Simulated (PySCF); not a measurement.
A PySCF script (with the pyscf-properties extension) for the NMR shieldings of `CC(C)N(C)[SiH2]P`, C$_{4}$H$_{14}$NPSi, on a GFN2-xTB geometry:

```python
import basis_set_exchange as bse
import numpy as np
from pyscf import gto, dft
from pyscf.prop import nmr

atoms = """
C    -1.492981   -0.804073   -1.307797
C    -1.212934   -0.405004    0.135251
C    -1.872355    0.939947    0.448752
N     0.211400   -0.380731    0.418996
C     0.531129   -0.686661    1.794167
Si    1.335506    0.302094   -0.679336
P     3.355700    0.141156    0.274654
H    -2.558549   -0.975128   -1.441828
H    -0.957474   -1.715720   -1.555998
H    -1.178014   -0.019780   -1.989503
H    -1.654801   -1.169219    0.789843
H    -2.947871    0.874262    0.306307
H    -1.678152    1.233077    1.477326
H    -1.475522    1.706314   -0.211639
H     1.611329   -0.659514    1.936673
H     0.176097   -1.690164    2.047606
H     0.074055    0.025204    2.489682
H     1.035781    1.701989   -1.047660
H     1.416991   -0.477207   -1.924341
H     3.997017    0.748144   -0.784064
H     3.274727    1.327958    0.977141
"""
names = dict.fromkeys(["C", "N", "Si", "P", "H"], "pcSseg-1")
basis = {el: gto.basis.parse(bse.get_basis(n, elements=[el], fmt="nwchem")) for el, n in names.items()}
mol = gto.M(atom=atoms, basis=basis, charge=0, verbose=0)
mf = dft.RKS(mol, xc="PBE0")
mf.grids.level = 2
mf.grids.alignment = dft.numint.BLKSIZE   # the property module wants whole blocks of grid points
mf.conv_tol = 1e-9
mf.kernel()

calc = nmr.RKS(mf)   # GIAO
C = mf.mo_coeff
Co = C[:, mf.mo_occ > 0]
resp = mf.gen_response(singlet=True, hermi=2)
def vind(x):   # induced exchange potential for any number of trial vectors
    d = np.einsum("pi,xij,qj->xpq", C, 2 * x.reshape(-1, C.shape[1], Co.shape[1]), Co, optimize=True)
    return np.einsum("xpq,pi,qj->xij", resp(d - d.transpose(0, 2, 1)), C, Co, optimize=True).ravel()
mo1, _ = nmr.rhf.solve_mo1(calc, with_cphf=vind)
sigma = calc.kernel(mo1)
for i, s in enumerate(sigma):   # ppm
    print("%2d %-2s %9.2f" % (i, mol.atom_pure_symbol(i), np.trace(s) / 3))
```

**Question.** Give the expected output.

**Answer.** 
```
 0 C     160.29
 1 C     131.52
 2 C     168.17
 3 N     238.19
 4 C     146.43
 5 Si    392.88
 6 P     622.31
 7 H      30.35
 8 H      30.21
 9 H      30.50
10 H      29.01
11 H      31.00
12 H      30.22
13 H      30.65
14 H      28.78
15 H      29.24
16 H      29.06
17 H      26.06
18 H      26.63
19 H      30.87
20 H      30.69
```

These numbers come from an equivalent density-fitted implementation of the same equations, which agrees with the script to about 0.01 ppm for H and up to a few tenths of a ppm for heavy atoms, so last digits may differ.

**Question.** Turn these shieldings into chemical shifts. Referencing at the same level of theory: ¹³C (σ = 186.93 ppm) and ²⁹Si (σ = 349.16 ppm) and ¹H (σ = 31.72 ppm) against TMS; ¹⁵N (σ = 267.73 ppm) against NH3; ³¹P (σ = 318.38 ppm) vs H3PO4.

**Answer.** Averaging equivalent atoms: C 1: 55.4; C 4: 40.5; C 0/2: 22.7; N 3: 29.5; Si 5: -43.7; P 6: -303.9; H 17/18: 5.37; H 10: 2.70; H 14/15/16: 2.69; H 7/8/9/11/12/13: 1.23; H 19/20: 0.94 ppm. Experimental scales use liquid or dissolved standards, which lie at an offset from isolated NH3 (liquid NH3: subtract about 20 ppm) and H3PO4.

Size and cost of the density-fitted run: 203 basis functions, 37 s wall time on 1 thread of an Arm Neoverse V2, shared host; peak memory 0.93 GiB.
